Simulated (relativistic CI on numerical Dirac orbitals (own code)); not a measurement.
## Pa4+ (5f) in a crystal field

Calculated by Dirac-Coulomb-Breit CI, separate exchange-only KLI orbitals for each configuration, a model potential for QED, valence Slater integrals scaled by 0.8, one configuration in a parametric crystal field (own radial code).

Field parameters in Wybourne normalisation; cubic f-shell fields have B⁴₄ = √(5/14) B⁴₀ and B⁶₄ = −√(7/2) B⁶₀. The field is a parameter set, without covalency.

S is read from ⟨S²⟩ = S(S + 1).

Powder χT (cm³ K mol⁻¹) by Van Vleck's formula, with temperature-independent terms:

```tsv
Field	2 K	5 K	10 K	20 K	50 K	100 K	200 K	300 K
D3h, B20 = 2620, B40 = -1760, B60 = -1890, B66 = 1430 cm⁻¹	0.528	0.529	0.53	0.533	0.542	0.556	0.585	0.615
D3h, B20 = 2220, B40 = -2590, B60 = -3070, B66 = 2460 cm⁻¹	0.487	0.487	0.489	0.492	0.5	0.515	0.543	0.573
Oh, B40 = -5820, B60 = 2820 cm⁻¹	0.506	0.507	0.509	0.513	0.524	0.543	0.581	0.615
Oh, B40 = -1850, B60 = -2840 cm⁻¹	0.41	0.412	0.417	0.425	0.452	0.495	0.572	0.624
Oh, B40 = 4940, B60 = 1510 cm⁻¹	0.192	0.194	0.197	0.204	0.223	0.256	0.322	0.387
Oh, B40 = 6420, B60 = 950 cm⁻¹	0.151	0.153	0.155	0.16	0.176	0.202	0.254	0.306
```

Task: For D3h, B20 = 2220, B40 = -2590, B60 = -3070, B66 = 2460 cm⁻¹: what effective moment follows at 300 K?

Result: μ_eff = √(8χT) = 2.14 μB. The LS value g√(J(J + 1)) of the free ion's 2F°_5/2 level is 2.54 μB.
